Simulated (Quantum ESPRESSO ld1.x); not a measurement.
Md6+, configuration [Rn] 5f9. Calculated with ld1.x of Quantum ESPRESSO 7.5: Dirac Kohn-Sham, relativistic LDA (MacDonald-Vosko exchange, VWN5 correlation), spin-unpolarised, spherical densities, point nucleus; open shells fill j = l - 1/2 first.

Normalised radial functions P(r) = r R(r) (large component), r in bohr:

r,6s1/2,5f7/2,6d3/2
0.001406,0.1182,0.0000,0.0001
0.00189,0.1347,0.0000,0.0002
0.002562,0.1497,0.0000,0.0004
0.003444,0.1594,0.0000,0.0007
0.00463,0.1596,0.0000,0.0015
0.006225,0.1440,0.0000,0.0029
0.00837,0.1059,0.0001,0.0056
0.01134,0.0377,0.0004,0.0113
0.01525,-0.0550,0.0011,0.0217
0.0205,-0.1567,0.0031,0.0406
0.02757,-0.2282,0.0083,0.0720
0.03706,-0.2124,0.0215,0.1185
0.05023,-0.0611,0.0533,0.1756
0.06753,0.1763,0.1181,0.2152
0.0908,0.3279,0.2337,0.1912
0.1221,0.1817,0.3996,0.0594
0.1654,-0.2388,0.5651,-0.1593
0.2224,-0.4486,0.5899,-0.2966
0.2991,-0.0541,0.3386,-0.1713
0.4021,0.5554,-0.1938,0.1888
0.5406,0.4839,-0.7830,0.4443
0.7326,-0.3958,-1.1080,0.2481
0.985,-1.0804,-1.0234,-0.2992
1.324,-0.9929,-0.6945,-0.7755
1.78,-0.4956,-0.3478,-0.8592
2.394,-0.1343,-0.1198,-0.5753
3.244,-0.0162,-0.0235,-0.2194
4.362,-0.0008,-0.0024,-0.0443
5.864,0.0000,-0.0001,-0.0039

6s1/2: eigenvalue -142.22 eV, 5 radial nodes at r = 0.0129, 0.0545, 0.141, 0.306, 0.649 bohr, <r> = 1.17 bohr, 90 % of the charge inside 1.65 bohr. 5f7/2: eigenvalue -88.901 eV, 1 radial node at r = 0.365 bohr, <r> = 0.956 bohr, 90 % of the charge inside 1.47 bohr. 6d3/2 (empty): eigenvalue -63.679 eV, 3 radial nodes at r = 0.133, 0.348, 0.847 bohr, <r> = 1.79 bohr, 90 % of the charge inside 2.57 bohr.

The run behind this needed 1 s on one thread of Intel Xeon at 2.6 GHz. The host was shared with other jobs.
